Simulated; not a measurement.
The numbers below are computed, except where a source is named.
Ne, configuration [Ne].

Code: a radial shooting solver on a logarithmic mesh with Libxc functionals. Model: non-relativistic Kohn-Sham, BLYP, spin-polarised, spherical densities, point nucleus.

Energy parts (hartree):
| part | energy |
|---|---|
| total | -128.97301 |
| kinetic | 128.68943 |
| electron-nucleus | -311.03277 |
| Hartree | 65.85272 |
| exchange-correlation | -12.48239 |

Orbitals (lengths in bohr, moments of r in powers of bohr; r(90%) holds 90 % of the orbital's charge):
| orbital | occ. | eigenvalue (hartree) | <r> | r(90%) | <r^2> |
|---|---|---|---|---|---|
| 1s | 2 | -30.52451 | 0.1582 | 0.283 | 0.03376 |
| 2s | 2 | -1.32877 | 0.8994 | 1.45 | 0.9892 |
| 2p | 6 | -0.49135 | 0.9830 | 1.75 | 1.306 |

The highest occupied level is 2p at -13.370 eV. For comparison, the ionisation energy in NIST's Atomic Spectra Database is 21.565 eV (measured). In exact Kohn-Sham theory the highest level is minus the ionisation energy, but local and semilocal functionals leave it too shallow, through self-interaction and a potential that decays too fast; potentials with the right tail come closer. The density falls to 0.001 e/bohr^3 at r = 2.99 bohr. Summed over all electrons, <r^2> = 9.881 bohr^2, which gives a Langevin (diamagnetic) susceptibility term of -7.83 x 10^-6 cm^3/mol.

Timing: the calculation behind this took 0.12 s (wall time) on one thread (processor not recorded).
